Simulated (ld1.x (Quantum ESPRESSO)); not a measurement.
erbium: ultrasoft pseudisation with PW91, scalar-relativistic reference atom.

The input file (ld1.x (Quantum ESPRESSO) 7.5):

```
&input
   title='Er', zed=68., rel=1, dft='PW91', iswitch=3,
   config='[Xe] 4f11.5 5d0.5 6s2 6p0',
   nld=4, rlderiv=3.95, eminld=-4.0, emaxld=5.0, deld=0.02
 /
 &inputp
   pseudotype=3, tm=.true., lloc=-1, rcloc=1.45,
   nlcc=.true., rcore=0.95,
   which_augfun='PSQ', rmatch_augfun=0.80,
   file_pseudopw='Er.UPF', file_wfcaegen='ae.wfc', file_wfcncgen='nc.wfc', file_beta='beta', file_chi='chi', file_wfcusgen='us.wfc'
 /
8
6S  1  0   2.00   0.00  2.25  2.70  0.0
6S  1  0   0.00   0.50  2.25  2.70  0.0
5P  2  1   6.00   0.00  2.25  2.80  0.0
6P  3  1   0.00   0.00  2.25  2.80  0.0
5D  3  2   0.50   0.00  2.70  3.65  0.0
5D  3  2   0.00   0.65  2.70  3.65  0.0
4F  4  3  11.50   0.00  0.75  1.05  0.0
4F  4  3   0.00   0.25  0.75  1.05  0.0
 &test
   configts(1)='4f11.5 5p6 5d0.5 6s2 6p0'
 /
```

Command:

```bash
ld1.x < Er.in > Er.out
```

Resulting log (shortened: banner, matrices, multipoles, cross overlaps and the repeated all-electron block are left out):

```
[... start of the log left out ...]
      Wfc-us  4F rcutus= 1.057  Estimated cut-off energy=   141.34 Ry
      Wfc-us  4F rcutus= 1.057  Estimated cut-off energy=   147.57 Ry

     Q pseudized with Bessel functions
     Expected ecutrho=     902.1445 due to l1=  2   l2=  3

       Warning: n=1, l=0 expected 0 nodes, found 1
       Setting wfc to zero for this iteration
       (This warning will only be printed once per wavefunction)

       Zero norm: self consistency problem; state:  4 (l=  0, j=0.0)

     ------------------- End of pseudopotential generation -------------------

     Computing logarithmic derivative in   3.95216
       Zero norm: self consistency problem; state:  4 (l=  0, j=0.0)

       Warning: n=4, l=3 expected 0 nodes, found 1
       Setting wfc to zero for this iteration
       (This warning will only be printed once per wavefunction)

       Zero norm: self consistency problem; state:  1 (l=  3, j=0.0)

       Warning: n=2, l=1 expected 0 nodes, found 1
       Setting wfc to zero for this iteration
       (This warning will only be printed once per wavefunction)

       Zero norm: self consistency problem; state:  2 (l=  1, j=0.0)
       Zero norm: self consistency problem; state:  4 (l=  0, j=0.0)

 %%%%%%%%%%%%%%%%%%%%%%%%%%%%%%%%%%%%%%%%%%%%%%%%%%%%%%%%%%%%%%%%%%%%%%%%%%%%%%
     Error in routine chargeps (1):
     negative rho
 %%%%%%%%%%%%%%%%%%%%%%%%%%%%%%%%%%%%%%%%%%%%%%%%%%%%%%%%%%%%%%%%%%%%%%%%%%%%%%

     stopping ...
```

The run stopped because the pseudo-density turned negative during the self-consistent test, most likely because a state had been found with a wrong node count and its wave set to zero before.

The run took about 0.71 s on one core of a shared server CPU.
